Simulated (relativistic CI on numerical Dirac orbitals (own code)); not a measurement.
# Energy levels of Mc XXXIX

These numbers are calculated, not measured: Dirac-Coulomb-Breit CI, KLI orbitals optimised for each configuration, QED by a radiative potential, unscaled Slater integrals (own radial code, finite nucleus).

Configuration list (outside the closed core [Kr] 4d10 4f14): 5s²5p⁶5d⁹, 5s²5p⁶5d⁸5f, 5s²5p⁵5d¹⁰, 5s²5p⁶5d⁸6s, 5s²5p⁶5d⁸5g, 5s²5p⁵5d⁹5f, 5s5p⁶5d¹⁰, 5s²5p⁶5d⁷5f6s, 5s²5p⁶5d⁸6p, 5s²5p⁵5d⁹5g, 5s5p⁶5d⁹5f, 5s²5p⁶5d⁷6s6p, 5s²5p⁶5d⁸6d, 5s²5p⁵5d⁹6s, 5s²5p⁶5d⁷6s², 5s²5p⁶5d⁶5f6s², 5s²5p⁶5d⁶5g6s², 5s²5p⁵5d⁷5f6s². Double excitations out of closed p, d and f shells are left out; levels of such configurations are missing from the list, as are those of other unlisted configurations, and high levels can miss mixing partners.

The lowest level is 5s²5p⁶5d⁹ ²D5/2, with 100 % of that term; Hund's rules for 5s²5p⁶5d⁹ give ²D with J = 5/2, in agreement.

| No. | Configuration | Term | J | E (cm⁻¹) | % | Landé g | jj configuration (%) |
| --- | --- | --- | --- | --- | --- | --- | --- |
| 1 | 5s²5p⁶5d⁹ | ²D | 5/2 | 0 | 100 | 1.196 | 5d5/2^5 (100) |
| 2 | 5s²5p⁶5d⁹ | ²D | 3/2 | 358148 | 100 | 0.795 | 5d3/2^3 5d5/2^6 (100) |
| 3 | 5d⁸(1D)5f | ²F° | 5/2 | 1713659 | 28 | 1.142 | 5d5/2^4 5f5/2 (99) |
| 4 | 5d⁸(3F)5f | ⁴P° | 3/2 | 1717844 | 32 | 1.472 | 5d5/2^4 5f5/2 (90) |
| 5 | 5d⁸(3F)5f | ⁴F° | 7/2 | 1727854 | 41 | 1.160 | 5d5/2^4 5f5/2 (94) |
| 6 | 5d⁸(3F)5f | ²I° | 13/2 | 1744157 | 44 | 1.069 | 5d5/2^4 5f5/2 (100) |
| 7 | 5d⁸(3F)5f | ⁴G° | 9/2 | 1750072 | 34 | 1.111 | 5d5/2^4 5f5/2 (97) |
| 8 | 5d⁸(1D)5f | ²F° | 5/2 | 1751587 | 38 | 1.102 | 5d5/2^4 5f5/2 (94) |
| 9 | 5d⁸(3F)5f | ⁴H° | 11/2 | 1759910 | 38 | 1.101 | 5d5/2^4 5f5/2 (97) |
| 10 | 5d⁸(1D)5f | ²G° | 7/2 | 1774591 | 34 | 1.078 | 5d5/2^4 5f5/2 (95) |
| 11 | 5d⁸(1D)5f | ²D° | 3/2 | 1777070 | 42 | 0.962 | 5d5/2^4 5f5/2 (96) |
| 12 | 5s²5p⁵5d¹⁰ | ²P° | 3/2 | 1788368 | 52 | 1.199 | 5p3/2^3 (52) |
| 13 | 5d⁸(1D)5f | ²H° | 9/2 | 1791370 | 37 | 1.030 | 5d5/2^4 5f5/2 (98) |
| 14 | 5d⁸(1D)5f | ²P° | 1/2 | 1796438 | 49 | 0.415 | 5d5/2^4 5f5/2 (99) |
| 15 | 5d⁸(3F)5f | ⁴I° | 15/2 | 1819554 | 83 | 1.174 | 5d5/2^4 5f7/2 (100) |
| 16 | 5d⁸(3F)5f | ²P° | 1/2 | 1825083 | 47 | 1.296 | 5d5/2^4 5f7/2 (99) |
| 17 | 5d⁸(3F)5f | ²G° | 9/2 | 1826891 | 54 | 1.154 | 5d5/2^4 5f7/2 (96) |
| 18 | 5d⁸(3F)5f | ⁴H° | 13/2 | 1835091 | 68 | 1.176 | 5d5/2^4 5f7/2 (99) |
| 19 | 5d⁸(1S)5f | ²F° | 5/2 | 1841494 | 50 | 0.919 | 5d5/2^4 5f5/2 (89) |
| 20 | 5d⁸(3F)5f | ²F° | 7/2 | 1850075 | 49 | 1.139 | 5d5/2^4 5f7/2 (96) |
| 21 | 5d⁸(1D)5f | ²H° | 11/2 | 1853751 | 47 | 1.156 | 5d5/2^4 5f7/2 (97) |
| 22 | 5d⁸(1D)5f | ²G° | 9/2 | 1880247 | 45 | 1.155 | 5d5/2^4 5f7/2 (98) |
| 23 | 5d⁸(3F)5f | ⁴G° | 11/2 | 1896034 | 50 | 1.163 | 5d5/2^4 5f7/2 (99) |
| 24 | 5d⁸(1D)5f | ²D° | 5/2 | 1898784 | 46 | 1.097 | 5d5/2^4 5f7/2 (89) |
| 25 | 5d⁸(1D)5f | ²P° | 3/2 | 1909922 | 39 | 1.158 | 5d5/2^4 5f7/2 (94) |
| 26 | 5d⁸(1G)5f | ²D° | 3/2 | 1933243 | 24 | 1.343 | 5d5/2^4 5f7/2 (51) |
| 27 | 5d⁸(1S)5f | ²F° | 7/2 | 1944441 | 51 | 1.146 | 5d5/2^4 5f7/2 (97) |
| 28 | 5s²5p⁶5d⁸5f | ²G° | 7/2 | 1950611 | 27 | 1.087 | 5d5/2^4 5f7/2 (66) |
| 29 | 5d⁸(1G)5f | ²F° | 5/2 | 1952189 | 26 | 1.131 | 5d5/2^4 5f7/2 (69) |
| 30 | 5d⁸(3P)5f | ⁴F° | 3/2 | 2056516 | 76 | 0.541 | 5d3/2^3 5d5/2^5 5f5/2 (98) |
| 31 | 5d⁸(3F)5f | ⁴D° | 1/2 | 2076250 | 44 | 1.223 | 5d3/2^3 5d5/2^5 5f5/2 (97) |
| 32 | 5d⁸(3P)5f | ⁴F° | 5/2 | 2079907 | 36 | 0.870 | 5d3/2^3 5d5/2^5 5f5/2 (94) |
| 33 | 5d⁸(3F)5f | ⁴I° | 11/2 | 2091493 | 62 | 0.970 | 5d3/2^3 5d5/2^5 5f5/2 (99) |
| 34 | 5d⁸(3F)5f | ⁴D° | 3/2 | 2093636 | 34 | 1.047 | 5d3/2^3 5d5/2^5 5f5/2 (96) |
| 35 | 5d⁸(3F)5f | ⁴H° | 9/2 | 2095513 | 47 | 1.005 | 5d3/2^3 5d5/2^5 5f5/2 (98) |
| 36 | 5d⁸(3F)5f | ⁴H° | 7/2 | 2099138 | 35 | 0.910 | 5d3/2^3 5d5/2^5 5f5/2 (98) |
| 37 | 5d⁸(1G)5f | ²K° | 13/2 | 2109630 | 77 | 0.964 | 5d3/2^3 5d5/2^5 5f5/2 (99) |
| 38 | 5d⁸(3P)5f | ²G° | 9/2 | 2119247 | 32 | 0.992 | 5d3/2^3 5d5/2^5 5f5/2 (98) |
| 39 | 5d⁸(1G)5f | ²D° | 5/2 | 2123457 | 36 | 1.051 | 5d3/2^3 5d5/2^5 5f5/2 (96) |
| 40 | 5d⁸(3P)5f | ⁴D° | 1/2 | 2131812 | 59 | 0.695 | 5d3/2^3 5d5/2^5 5f5/2 (90) |
| 41 | 5d⁸(1G)5f | ²F° | 7/2 | 2136085 | 46 | 1.070 | 5d3/2^3 5d5/2^5 5f5/2 (94) |
| 42 | 5d⁸(3F)6s | ⁴F | 9/2 | 2143086 | 85 | 1.296 | 5d5/2^4 6s (100) |
| 43 | 5d⁸(3P)5f | ⁴D° | 3/2 | 2155314 | 52 | 1.010 | 5d3/2^3 5d5/2^5 5f5/2 (92) |
| 44 | 5d⁸(3P)5f | ⁴G° | 5/2 | 2161904 | 31 | 1.023 | 5d3/2^3 5d5/2^5 5f5/2 (90) |
| 45 | 5d⁸(3F)6s | ²F | 7/2 | 2164391 | 59 | 1.119 | 5d5/2^4 6s (100) |

Energies count from the lowest computed level; ° marks odd parity. Percentages are summed over parent terms; the parents shown are those of the largest component, closed shells are left out there. Filled j subshells are mostly left out of the jj labels.

The mean weight of the leading LS term, summed over parents, in these 45 levels is 49 %, and that of the leading jj configuration (from the same eigenvectors) 93 %, so jj coupling describes them better and the LS labels are nominal.

At this charge energies of transitions that change n are usually good to better than 1 %, and those within a shell (Δn = 0) to a few per cent.

LS names give the leading component of a level, which can be under half, so a name can repeat, a term be missing and a line seem to break the LS rules.

Timing: the run behind this took 2.1 s (wall time) on one thread of Intel Xeon 6975P-C (Granite Rapids). The host was shared with other jobs, which can slow a run.
